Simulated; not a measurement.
Reactions of CH7OSbSi, SMILES `C[SiH](O)[SbH2]`.

Gas-phase electronic energies from the program, PBE0-D4/def2-TZVP geometries. CCSD(T)/CBS is the MP2 limit (def2-TZVPP, def2-QZVPP) plus CCSD(T) − MP2 in def2-TZVPP, frozen cores. This one scheme is used for every species. Functionals use def2-TZVPP. Elements past krypton have def2 core potentials. For Br, Ga, Sb outer-core shells are correlated without core-valence functions, which leaves a few kJ/mol of doubt a bond. Scalar relativity is left out up to krypton. One conformer a species, not always the lowest.

| reaction | CCSD(T)/CBS(def2) (eV) |
| --- | --- |
| `C[SiH](O)[SbH2]` + NH₃ → `[NH2][SbH2]` + `C[SiH2]O` | 0.60 |
| `C[SiH](O)[SbH2]` + `[GaH3]` → `C[SiH](O)[GaH2]` + stibine | 0.30 |
| `C[SiH](O)[SbH2]` + CH₃NH₂ → `CN[SiH](C)O` + stibine | ? |
| `C[SiH](O)[SbH2]` + CH₃OH → `CO[SiH](C)O` + stibine | -0.87 |
| `C[SiH](O)[SbH2]` + H₂O → `[OH][SbH2]` + `C[SiH2]O` | 0.44 |
| `C[SiH](O)[SbH2]` + HCl → `[Cl][SbH2]` + `C[SiH2]O` | ? |
| `C[SiH](O)[SbH2]` + HBr → `C[SiH](O)Br` + stibine | -0.83 |

**Question.** Fill in the missing values. (Best estimate.)

**Answer.** The program gave: `C[SiH](O)[SbH2]` + CH₃NH₂ → `CN[SiH](C)O` + stibine: -0.40 eV; `C[SiH](O)[SbH2]` + HCl → `[Cl][SbH2]` + `C[SiH2]O`: -0.28 eV.

Largest T1 diagnostic: 0.014, for `[OH][SbH2]`.

Wall times of runs on species here: PBE0-D4/def2-TZVP vibrational analysis (15 runs), 0.8 s to 4.6 min each. They ran on 2 to 4 threads of various AMD EPYC, Arm Neoverse and Intel Xeon processors (where recorded). Some shared hosts; development build.
